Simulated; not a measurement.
Reactions of C2H5Cl3Si, SMILES `CC[Si](Cl)(Cl)Cl`.

Calculated with an electronic-structure code (gas phase, PBE0-D4/def2-TZVP geometries, no zero-point term in ΔE). CCSD(T)/CBS is the MP2 limit (def2-TZVPP, def2-QZVPP) plus CCSD(T) − MP2 in def2-TZVPP, frozen cores. This one scheme is used for every species. Functionals use def2-TZVPP. Triplets are unrestricted, without spin–orbit coupling. For Ge, Se outer-core shells are correlated without core-valence functions, which leaves a few kJ/mol of doubt a bond. Scalar relativity is left out up to krypton. One conformer a species, not always the lowest.

```tsv
reaction	ωB97X-V (eV)	B2PLYP (eV)
`CC[Si](Cl)(Cl)Cl` + `NBN` → `CNBN` + `C[Si](Cl)(Cl)Cl`	0.28	0.26
`CC[Si](Cl)(Cl)Cl` → `C[Si](Cl)(Cl)Cl` + `[CH2]` (triplet)	4.54	4.31
`CC[Si](Cl)(Cl)Cl` + `CC(C)(C)CO` → `CC(C)(C)C[Si](Cl)(Cl)Cl` + `CCO`	0.10	0.13
`CC[Si](Cl)(Cl)Cl` + H₂ → `C[Si](Cl)(Cl)Cl` + CH₄	-0.79	-0.86
`CC[Si](Cl)(Cl)Cl` + `CCSSC` → `CS[Si](Cl)(Cl)Cl` + `CCSCC`	-0.20	-0.17
`CC[Si](Cl)(Cl)Cl` + `O[SiH2]C[SiH](O)F` → `CC[SiH](Cl)Cl` + `O[Si@H](Cl)C[Si@@H](O)F`	-0.09	-0.09
`CC[Si](Cl)(Cl)Cl` + `S[SiH2]Cl` → `Cl[SiH2]S[Si](Cl)(Cl)Cl` + `CC`	-0.48	-0.47
`CC[Si](Cl)(Cl)Cl` + `C[O][Ge]([O]C)([O]C)[Se]C` → `C[O][Ge]([O]C)([O]C)[Si](Cl)(Cl)Cl` + `CC[Se]C`	1.13	1.12
`CC[Si](Cl)(Cl)Cl` + `CC(C)(C)O` → `CC(C)(C)O[Si](Cl)(Cl)Cl` + `CC`	-1.04	-1.05
`CC[Si](Cl)(Cl)Cl` → `CCCl` + `Cl[Si]Cl`	3.31	3.03
```

Give the CCSD(T)/CBS values in the same order. (Best estimate.)

Computed: 0.31, 4.44, 0.09, -0.78, -0.21, -0.08, -0.51, 1.15, -1.03, 3.22 eV.

Largest T1 diagnostic: 0.013, for `Cl[Si]Cl`.

Wall times of runs on species here (2 to 21 atoms): PBE0-D4/def2-TZVPP single point (26 runs), 0.05 to 13 s each on 2 to 6 threads, plus one NVIDIA H100 GPU for 8 of the runs; PBE0-D4/def2-TZVP vibrational analysis (16 runs), 0.15 s to 5.4 min each on 2 to 4 threads. They ran on various AMD EPYC, Arm Neoverse and Intel Xeon processors (where recorded). Some hosts and some GPUs were shared, so the times are rough. The program was a development build.
